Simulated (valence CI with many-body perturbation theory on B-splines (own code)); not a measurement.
## Pa XXI: calculated level list

Method: configuration interaction combined with many-body perturbation theory (CI+MBPT): three valence electrons over a frozen Dirac-Fock core [Xe] 4f14, radial functions for each j: 7 s, 7 p, 8 d, 6 f, 4 g, 1 h, with the one-electron correlation potential Σ1, the two-electron term Σ2, the three-electron term Σ3, Breit, model QED; selected CI, second order for the rest, scaled by the run's own slope (own B-spline code, finite nucleus).

No measured levels were compared; by estimate terms of the open shell hold to 2 to 4 % of their energy, and close levels can change places. Excitations out of the core, of the other parity, are not computed and may begin above about 75 eV (a cautious bound); beyond it only levels of the ground parity were kept, without lifetimes.

Levels 1 to 35 of 35, with energies above the lowest level, (5d3/2^3) J=3/2. "Leading %" is the weight of the configuration and term that name the level; weights of strongly mixed levels are sums over their largest components and can fall short. In the jj column 3d3/2^4 stands for four electrons in 3d with j = 3/2.

```tsv
No.	Configuration	Term	J	E (eV)	Leading %	g	Leading jj	Second component
1	5d3	4F	3/2	0.00	51	0.684	5d3/2^3 (96 %)	35 % 5d3 2D
2	5d3	4F	5/2	7.79	85	1.054	5d3/2^2 5d5/2 (98 %)	13 % 5d3 2D
3	5d3	4P	3/2	9.09	40	1.214	5d3/2^2 5d5/2 (97 %)	29 % 5d3 2P
4	5d3	2G	7/2	9.88	46	1.062	5d3/2^2 5d5/2 (94 %)	39 % 5d3 4F
5	5d3	2H	9/2	10.11	43	1.055	5d3/2^2 5d5/2 (98 %)	42 % 5d3 2G
6	5d3	4P	1/2	10.16	60	1.872	5d3/2^2 5d5/2 (99 %)	40 % 5d3 2P
7	5d3	4P	5/2	14.46	46	1.314	5d3/2^2 5d5/2 (89 %)	34 % 5d3 2D
8	5d3	4F	7/2	17.61	59	1.102	5d3/2 5d5/2^2 (96 %)	38 % 5d3 2G
9	5d3	4F	9/2	18.52	53	1.141	5d3/2 5d5/2^2 (96 %)	42 % 5d3 2H
10	5d3	4P	3/2	19.44	41	1.135	5d3/2 5d5/2^2 (99 %)	39 % 5d3 2D
11	5d3	2P	1/2	20.00	60	1.461	5d3/2 5d5/2^2 (99 %)	40 % 5d3 4P
12	5d3	2D	5/2	20.51	42	1.241	5d3/2 5d5/2^2 (89 %)	30 % 5d3 4P
13	5d3	2H	11/2	20.58	100	1.089	5d3/2 5d5/2^2 (100 %)	
14	5d3	2D	5/2	21.98	46	1.106	5d3/2 5d5/2^2 (96 %)	39 % 5d3 2F
15	5d3	2F	7/2	22.34	82	1.101	5d3/2 5d5/2^2 (97 %)	16 % 5d3 2G
16	5d3	2D	3/2	25.99	68	0.953	5d3/2 5d5/2^2 (87 %)	25 % 5d3 2P
17	5d3	2G	9/2	28.21	53	1.153	5d5/2^3 (97 %)	33 % 5d3 4F
18	5d3	2D	3/2	31.08	55	1.072	5d5/2^3 (87 %)	32 % 5d3 2P
19	5d3	2D	5/2	33.23	63	1.164	5d5/2^3 (94 %)	22 % 5d3 2F
20	5d2.6s	4F	3/2	113.94	78	0.496	5d3/2^2 6s (98 %)	19 % 5d2.6s 2D
21	5d2.6s	4F	5/2	114.66	42	1.026	5d3/2^2 6s (98 %)	33 % 5d2.6s 2F
22	5d2.6s	4P	1/2	118.71	58	2.159	5d3/2^2 6s (96 %)	24 % 5d2.6s 2S
23	5d2.6s	4F	7/2	123.20	85	1.221	5d3/2 5d5/2 6s (99 %)	14 % 5d2.6s 2F
24	5d2.6s	4F	5/2	123.72	55	0.995	5d3/2 5d5/2 6s (98 %)	36 % 5d2.6s 2F
25	5d2.6s	4P	3/2	125.40	75	1.479	5d3/2 5d5/2 6s (99 %)	15 % 5d2.6s 2D
26	5d2.6s	4P	5/2	125.44	48	1.302	5d3/2 5d5/2 6s (99 %)	26 % 5d2.6s 2F
27	5d2.6s	2G	9/2	125.94	59	1.200	5d3/2 5d5/2 6s (94 %)	41 % 5d2.6s 4F
28	5d2.6s	2P	3/2	126.42	49	1.193	5d3/2 5d5/2 6s (98 %)	23 % 5d2.6s 2D
29	5d2.6s	2G	7/2	126.64	67	0.971	5d3/2 5d5/2 6s (98 %)	30 % 5d2.6s 2F
30	5d2.6s	2P	1/2	127.00	72	1.207	5d3/2 5d5/2 6s (98 %)	27 % 5d2.6s 4P
31	5d2.6s	4F	9/2	133.90	59	1.242	5d5/2^2 6s (95 %)	41 % 5d2.6s 2G
32	5d2.6s	2F	7/2	134.99	55	1.073	5d5/2^2 6s (98 %)	32 % 5d2.6s 2G
33	5d2.6s	2D	5/2	135.49	50	1.358	5d5/2^2 6s (100 %)	44 % 5d2.6s 4P
34	5d2.6s	2P	3/2	136.31	47	1.092	5d5/2^2 6s (98 %)	42 % 5d2.6s 2D
35	5d2.6s	2S	1/2	140.90	74	1.968	5d5/2^2 6s (97 %)	15 % 5d2.6s 4P
```

The ionisation energy to 5d2 3F_2 of the next ion comes out as 489.31 eV (NIST: 488 ± 4 eV (theoretical)). All 35 levels together are meant to be complete up to 75.04 eV.

Cost: the calculation behind this took 95 s of wall time on one thread of Intel Xeon at 2.3 GHz. The host was shared, so the time is rough.
